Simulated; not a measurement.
Problem. Ac67+, 22 electrons, occupied as [Ar] 3d4. All-electron calculation, scalar-relativistic Kohn-Sham, LB94 model potential, spin-polarised, spherical densities, finite nucleus; open shells are filled with parallel spins first (spin-orbit coupling, left out, can overturn this in heavy ions); Fermi nuclear charge, rms radius 5.6697 fm. Program: a radial shooting solver on a logarithmic mesh with Libxc functionals. Some entries of the table are withheld. Estimate them.

orbital,occ.,eigenvalue (eV),<r> (bohr),r(max) (bohr)
1s down,1,-112433.8,0.01431,0.008609
1s up,1,-112433.1,0.01431,0.008609
2s up,1,-24838.19,0.05982,0.05064
2s down,1,-24837.63,0.05978,0.05063
2p up,3,-21688.28,(1),(2)
2p down,3,-21688.25,(3),(4)
3s up,1,-9461.213,0.1488,0.1398
3s down,1,-9430.053,0.1490,0.1399
3p up,3,-8560.789,0.1502,0.1405
3p down,3,-8530.373,0.1504,0.1406
3d up,4,-7845.440,0.1343,0.1129
3d down,0,-7815.723,0.1343,0.1127

Solution. 
(1) 2p up <r> (bohr): 0.05516
(2) 2p up r(max) (bohr): 0.04285
(3) 2p down <r> (bohr): 0.05512
(4) 2p down r(max) (bohr): 0.04285

Run time: the run behind this took 0.14 s on one thread (processor not recorded).
